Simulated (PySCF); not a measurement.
Energy landscape of H2O (cation, charge +1), doublet: map of symmetric stretch and bend. Scanned: O-H bond length and H-O-H angle.

Calculation: UHF/def2-SVP in PySCF.

Energy in kJ/mol above the lowest grid point; x is the O-H bond length (Å), y the H-O-H angle (°).

```
|#=---=+%@@@|
|*=-:-=+%@@@|
|*=:::=+#@@@|
|+-..:-=#%@@|
|+-...:=*%@@|
|=:  .:-+#@@|
|=.   .:+*@@|
|=.   .:+*@@|
|=:   .:+*@@|
|+-...:-+#@@|
|#+:::-=#%@@|
|@#===+*%@@@|
```
Scale: ten equal steps from 0.0 (start of ' ') to 271.7 (end of '@'), in the order ' .:-=+*#%@'; x runs from 0.850 to 1.35, y from 70.0 (bottom) to 180 (top).

Values above 272 kJ/mol are shown as the top step.

Q: Where are the minima of this surface on the grid?

A: Points that lie below all their neighbours on the grid: x = 1, y = 112.47 (0.0 kJ/mol).
